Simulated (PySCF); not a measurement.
## Shieldings and the share of exact exchange

Molecule: `C=[C]([GeH3])CF`, C3H7FGe.

Structure with atom numbers: `[CH2:1]=[C:2]([GeH3:3])[CH2:4][F:5]`. Hydrogens are named by the atom that carries them. Ha(C1) is cis to Ge3; Hb(C1) is trans to Ge3.

GIAO shieldings (ppm, equivalent atoms averaged) in PySCF 2.14.0 with density-fitted response routines on the PBE0-D3(BJ)/def2-SVP geometry, basis pcSseg-1, gas phase, non-relativistic:

```tsv
functional	exact exchange (%)	σ(C4)	σ(Ge3)	σ(F5)
BLYP	0	81.6	1479.4	393.9
BP86	0	87.1	1494.7	397.3
PBE	0	87.4	1501.2	395.8
PBE0	25	95.4	1553.4	411.3
mPW1PW91	25	94.6	1545.4	411.3
BHandHLYP	50	97.3	1586.7	422.6
HF	100	111.3	1688.1	441.9
```

Problem. Fit each shielding as a line in the percentage of exact exchange.

Solution. σ(C4) = 86.3 + 0.25 x (rms 2.3 ppm); σ(Ge3) = 1494.2 + 1.95 x (rms 7.6 ppm); σ(F5) = 397.2 + 0.47 x (rms 2.2 ppm). The functionals also differ in their semilocal parts, which the line can't hold; Hartree–Fock has no correlation at all.

Problem. What does the line predict for B3LYP (20 %), and what does the run give?

Solution. σ(C4): 91.3 predicted, 88.4 computed; σ(Ge3): 1533.2 predicted, 1522.6 computed; σ(F5): 406.6 predicted, 407.2 computed ppm.

Timing: 8 timed runs behind this (inputs of 12 atoms) took 7 to 19 s of wall time each (median 12 s), on one thread of Arm Neoverse V1 or Arm Neoverse V2. For example: HF/pcSseg-1 NMR shielding, 7 s; PBE0/pcSseg-1 NMR shielding, 9.7 s; BP86/pcSseg-1 NMR shielding, 19 s; PBE/pcSseg-1 NMR shielding, 19 s. Each time covers all that its run computed. The hosts were shared with other jobs.
